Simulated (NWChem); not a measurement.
```json
[
 {"": "A", "SMILES": "BrB(O)O", "formula": "BH2O2Br", "geometry optimised at": "PBE0/def2-SVP"},
 {"": "B", "SMILES": "[Ge]=[Te]", "formula": "GeTe, singlet", "geometry optimised at": "PBE0/def2-SVP"},
 {"": "C", "SMILES": "[Ge]=[S]", "formula": "GeS, singlet", "geometry optimised at": "PBE0/def2-SVP"},
 {"": "D", "SMILES": "[Se]=[Ge]", "formula": "GeSe, singlet", "geometry optimised at": "PBE0/def2-SVP"}
]
```

Question: Rank by vertical ionisation energy (ΔSCF), lowest first, as NWChem gives it at B3LYP/def2-SVP; def2 core potentials past Kr. Flexible species stand in one conformer each, which need not be the lowest.

Answer: B (9.51 eV), D (10.04 eV), C (10.35 eV), A (10.93 eV)
